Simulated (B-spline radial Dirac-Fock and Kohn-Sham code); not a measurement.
**Elastic and transport cross sections of lawrencium for electrons**

These are calculated numbers from a radial finite-basis atomic code; the model is relativistic (Dirac) partial waves in the static field of the Dirac-Fock atom with Furness-McCarthy exchange, without polarisation or absorption potentials. σ_tr1 and σ_tr2 weight the cross section with 1 − P₁ and 1 − P₂ of cos θ; "backward" is the share scattered beyond 90°.

| energy (eV) | σ (a₀²) | σ_tr1 (a₀²) | σ_tr2 (a₀²) | σ/σ_tr1 | backward (%) |
| --- | --- | --- | --- | --- | --- |
| 3000 | 7.80 | 1.02 | 1.06 | 7.68 | 5.5 |
| 3010 | 7.79 | 1.01 | 1.06 | 7.70 | 5.5 |
| 3510 | 7.21 | 0.848 | 0.919 | 8.50 | 4.9 |
| 4120 | ? | ? | ? | ? | ? |
| 4130 | 6.64 | 0.699 | 0.792 | 9.50 | 4.3 |
| 4330 | 6.48 | 0.660 | 0.757 | 9.82 | 4.1 |
| 5000 | 6.02 | 0.553 | 0.661 | 10.9 | 3.5 |
| 5110 | 5.95 | 0.538 | 0.647 | 11.1 | 3.4 |
| 5740 | 5.60 | 0.464 | 0.578 | 12.1 | 3.0 |
| 6450 | 5.27 | 0.400 | 0.515 | 13.2 | 2.7 |
| 8670 | 4.50 | 0.271 | 0.377 | 16.6 | 1.9 |
| 8690 | 4.49 | 0.270 | 0.376 | 16.7 | 1.9 |
| 10000 | 4.16 | 0.223 | 0.323 | 18.7 | 1.6 |
| 10700 | 4.01 | 0.204 | 0.299 | 19.7 | 1.5 |
| 13900 | 3.47 | 0.142 | 0.221 | 24.5 | 1.2 |
| 19200 | 2.89 | 0.0900 | 0.149 | 32.1 | 0.85 |
| 20000 | 2.83 | 0.0849 | 0.141 | 33.3 | 0.81 |

Q: Fill in the row for 4.12 keV.

A: σ = 6.65 a₀², σ_tr1 = 0.701 a₀², σ_tr2 = 0.793 a₀², σ/σ_tr1 = 9.48, backward 4.3 %. The ratio σ/σ_tr1 is roughly the number of elastic collisions that randomise the direction.
